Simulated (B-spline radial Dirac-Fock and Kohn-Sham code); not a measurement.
**Magnetic form factor of the 3d shell of Po⁵⁸⁺**

System: Po⁵⁸⁺, configuration [Ar] 3d8.

The run's input, task.json:

```json
{"items": [{
  "Z": 84,
  "q": 58,
  "cfg": [[1, 0, 2], [2, 0, 2], [2, 1, 6], [3, 0, 2], [3, 1, 6], [3, 2, 8]],
  "A": 209,
  "rrms": 5.5628,
  "do": ["scatter"],
  "s": [0.0, 0.05, 0.1, 0.15, 0.2, 0.25, 0.3, 0.35, 0.4, 0.45, 0.5, 0.6, 0.7, 0.8, 0.9, 1.0, 1.1, 1.2, 1.4, 1.6, 1.8, 2.0, 2.5, 3.0, 3.5, 4.0, 5.0, 6.0],
  "pz": [0, 0.1, 0.15, 0.21, 0.32, 0.46, 0.68, 0.99, 1.5, 2.1, 3.1, 4.6, 6.7, 9.9, 14.0, 21.0, 31.0, 46.0, 67.0, 98.0, 140.0],
  "hv_scatter": [1000, 5000, 8047.8, 17479.3, 20000, 30000, 50000, 1000000]
}]}
```

Command: `python xray_run.py task.json out`

The computed values come from a radial B-spline solver: Dirac-Fock densities. ⟨j_K⟩ is the integral of the 3d radial density with the spherical Bessel function j_K(4πsr), s = sin θ/λ.

```
s (Å⁻¹)    ⟨j0⟩    ⟨j2⟩    ⟨j4⟩
      0  1.0000  0.0000  0.0000
   0.05  0.9995  0.0002  0.0000
    0.1  0.9981  0.0007  0.0000
   0.15  0.9958  0.0017  0.0000
    0.2  0.9925  0.0030  0.0000
   0.25  0.9884  0.0046  0.0000
    0.3  0.9833  0.0067  0.0000
   0.35  0.9774  0.0090  0.0000
    0.4  0.9705  0.0117  0.0001
   0.45  0.9628  0.0147  0.0001
    0.5  0.9543  0.0181  0.0001
    0.6  0.9349  0.0257  0.0003
    0.7  0.9125  0.0343  0.0005
    0.8  0.8872  0.0439  0.0008
    0.9  0.8595  0.0544  0.0013
      1  0.8295  0.0655  0.0020
    1.1  0.7976  0.0770  0.0028
    1.2  0.7641  0.0890  0.0039
    1.4  0.6933  0.1132  0.0067
    1.6  0.6196  0.1369  0.0107
```

Radial moments of the shell: ⟨r²⟩ = 0.02538, ⟨r⁴⟩ = 0.001087, ⟨r⁶⟩ = 7.057e-05 in powers of bohr.
